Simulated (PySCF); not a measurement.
Magnetic shielding above rings: a mixed set.

NICS is the negative of the GIAO shielding at a point without a nucleus: at the ring centre (0) and 1 Å above and below it (1); zz is the component along the ring normal. Level: GIAO PBE0/pcSseg-1 (PySCF, non-relativistic, gas phase) on the GFN2-xTB geometries, one conformer each. Atom numbers follow the mapped SMILES.

Problem. Order these rings by mean NICS(1)zz, lowest (most negative) first (ppm).
A. ring C7–C8–C9–C10–C12 in `[CH3:1][C:2](=[O:3])[O:4][C@@H:5]1[CH2:6][C@:7]12[CH:8]=[CH:9][C:10]([F:11])=[CH:12]2`
B. ring C4–C5–C6–C7–C8 in `[F:1][CH:2]([F:3])[C@@H:4]1[CH2:5][CH2:6][CH2:7][C@H:8]1[C:9]([F:10])([F:11])[F:12]`
C. ring P3–C4–C5–C6–C8 in `[CH2:1]=[CH:2][P@@H+:3]1[CH:4]=[CH:5][C:6]([CH3:7])=[C:8]1[O:9][CH3:10]` (charge +1)
D. ring C3–N4–N5–C6–S7 in `[O:1]=[CH:2][c:3]1[n:4][n:5][cH:6][s:7]1`
E. ring C3–C4–P6–C7–C9 in `[CH3:1][O:2][c:3]1[c:4]([CH3:5])[p-:6][c:7]([CH3:8])[c:9]1[CH3:10]` (charge -1)
F. ring C7–C8–C9–C10–C11–C12 in `[CH3:1][O:2][C@:3]1([F:4])[CH2:5][O:6][c:7]2[cH:8][cH:9][cH:10][cH:11][c:12]21`
G. ring C2–O3–C4–C8–C9 in `[CH3:1][c:2]1[o:3][c:4]([C:5](=[O:6])[F:7])[cH:8][c:9]1[CH:10]1[CH2:11][CH2:12]1`

Solution. D (-30.1), F (-26.6), E (-24.7), G (-22.7), A (-10.4), B (-4.4), C (4.6).

```
                         SMILES                                                       ring  NICS(0)  NICS(1)  NICS(1)zz  HOMA  rms pucker (Å)  ring atoms with four or more neighbours
                     O=Cc1nncs1  5-membered ring with 2 N and S; formal bonds all aromatic    -12.7    -13.1      -30.1  0.78            0.00                                        0
          CO[C@]1(F)COc2ccccc21           6-membered carbocycle; formal bonds all aromatic     -9.4    -11.0      -26.6  0.99            0.01                                        0
            COc1c(C)[p-]c(C)c1C          5-membered ring with P; formal bonds all aromatic    -13.4    -10.3      -24.7  0.81            0.00                                        0
          Cc1oc(C(=O)F)cc1C1CC1          5-membered ring with O; formal bonds all aromatic    -11.0    -10.2      -22.7  0.56            0.00                                        0
CC(=O)O[C@@H]1C[C@]12C=CC(F)=C2     5-membered carbocycle; formal bonds 2 double, 3 single     -5.9     -5.3      -10.4     –            0.00                                        1
  FC(F)[C@@H]1CCC[C@H]1C(F)(F)F             5-membered carbocycle; formal bonds all single     -5.7     -3.8       -4.4     –            0.17                                        5
        C=C[P@@H+]1C=CC(C)=C1OC    5-membered ring with P; formal bonds 2 double, 3 single      0.0     -1.6        4.6     –            0.01                                        1
```

NICS(0) gives another order. The isotropic NICS(1) gives the same order. Over the 4 rings with a HOMA value its correlation coefficient with NICS(1)zz is -0.48. HOMA uses Krygowski's 1993 parameters; it is left out where a ring has a four-coordinate atom, a triple bond, no multiple bond or a kind of bond without parameters. NICS(1) and NICS(1)zz are means over the two faces.

Time and hardware: 7 timed runs behind this (PBE0/pcSseg-1 NMR shielding; inputs of 9 to 22 atoms) needed 36 s to 1.9 min of wall time each (median 62 s), on one thread of various Arm Neoverse and Intel Xeon processors (where recorded). Some hosts were shared, so the times are rough.
